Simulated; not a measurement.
All-electron atom: Au2+ in [Kr] 4d10 4f14 5s2 5p4 5d9 6d2 (not the ground configuration).

Method: non-relativistic Kohn-Sham, MS2 meta-GGA, spin-unpolarised, spherical densities, point nucleus; meta-GGA in the generalised Kohn-Sham scheme; relativity is left out, which matters for an element this heavy; computed with a radial shooting solver on a logarithmic mesh with Libxc functionals.

Energy parts (eV):
part                       energy
total                  -486034.56
kinetic                 485917.42
electron-nucleus      -1154620.54
Hartree                 191893.54
exchange-correlation     -9224.98

Orbitals (lengths in bohr, moments of r in powers of bohr; <r^-3> diverges for s and p1/2; r(max) is where P^2 peaks):
1s: occ. 2; eigenvalue (eV) -73165.79; <r> 0.01916; r(max) 0.01272
2s: occ. 2; eigenvalue (eV) -12250.95; <r> 0.08068; r(max) 0.06909
2p: occ. 6; eigenvalue (eV) -11773.08; <r> 0.06822; <r^-3> 17430; r(max) 0.05364
3s: occ. 2; eigenvalue (eV) -2903.819; <r> 0.2036; r(max) 0.1887
3p: occ. 6; eigenvalue (eV) -2678.851; <r> 0.1941; <r^-3> 3794; r(max) 0.1776
3d: occ. 10; eigenvalue (eV) -2262.517; <r> 0.1696; <r^-3> 675.8; r(max) 0.1397
4s: occ. 2; eigenvalue (eV) -649.9071; <r> 0.4478; r(max) 0.4210
4p: occ. 6; eigenvalue (eV) -552.4557; <r> 0.4522; <r^-3> 893.0; r(max) 0.4205
4d: occ. 10; eigenvalue (eV) -374.5555; <r> 0.4605; <r^-3> 140.8; r(max) 0.4134
4f: occ. 14; eigenvalue (eV) -137.1911; <r> 0.4851; <r^-3> 30.65; r(max) 0.3704
5s: occ. 2; eigenvalue (eV) -124.9478; <r> 1.012; r(max) 0.9298
5p: occ. 4; eigenvalue (eV) -93.6217; <r> 1.089; <r^-3> 155.8; r(max) 0.9837
5d: occ. 9; eigenvalue (eV) -43.5890; <r> 1.352; <r^-3> 16.71; r(max) 1.148
6d: occ. 2; eigenvalue (eV) -10.9328; <r> 4.049; <r^-3> 1.607; r(max) 3.657

The highest occupied level is 6d at -10.933 eV. The density falls to 0.001 e/bohr^3 at r = 5.21 bohr. Summed over all electrons, <r^2> = 72.11 bohr^2, which gives a Langevin (diamagnetic) susceptibility term of -57.1 x 10^-6 cm^3/mol. The electron density at the nucleus is 3.539e+05 e/bohr^3.

The calculation behind this took 0.11 s of wall time on one thread (processor not recorded).
